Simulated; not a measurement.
Q: Coulomb parameter of the 6d shell of the dubnium ion Db3+ in the model configuration [Rn] 5f14 6d0.5 7p1.5, as a second difference U = [E(n + 0.5) + E(n - 0.5) - 2 E(n)] / (0.5)^2 with all orbitals relaxed. "Bare": the charge of the atom changes with n. "Screened": the 7p shell takes up the change at fixed total charge, which measures U(6d,6d) + U(7p,7p) - 2 U(6d,7p). Method: scalar-relativistic Kohn-Sham, PBEsol, spin-unpolarised, spherical densities, finite nucleus; Fermi nuclear charge, rms radius 5.96 fm (estimated from 0.836 A^(1/3) + 0.57 fm); computed with a radial shooting solver on a logarithmic mesh with Libxc functionals. Estimate both.

A: U(bare) = 10.523 eV, U(screened by 7p) = 1.137 eV, against the Slater integral F0(6d,6d) = 12.405 eV with frozen orbitals.

Time and hardware: 5 timed runs behind this took 0.24 to 0.26 s of wall time each (median 0.25 s), on one thread (processor not recorded).
